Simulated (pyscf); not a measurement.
PySCF, gas phase, ωB97X-D3(BJ)/def2-SVP geometries.

Q: What is the homolytic dissociation enthalpy (298 K, ωB97M-D3(BJ)/def2-TZVP) of the O–Si bond of O=CH–O–Si(OH)(OH)–OH, to •O–CH=O + HO–Si•(OH)–OH?

A: O–Si to •O–CH=O + HO–Si•(OH)–OH: 549.9 kJ/mol. The 7 functionals that were run give +470.6 (PBE) to +561.2 kJ/mol (M06-2X). The radicals are drawn with the spin at the cut bond; how far it spreads was not checked. •O–CH=O lies 63.0 kJ/mol over its isomer O=C•–OH (electronic energy, ωB97M-D3(BJ)/def2-TZVP). Other isomers of HO–Si•(OH)–OH were not searched in full and may lie lower.
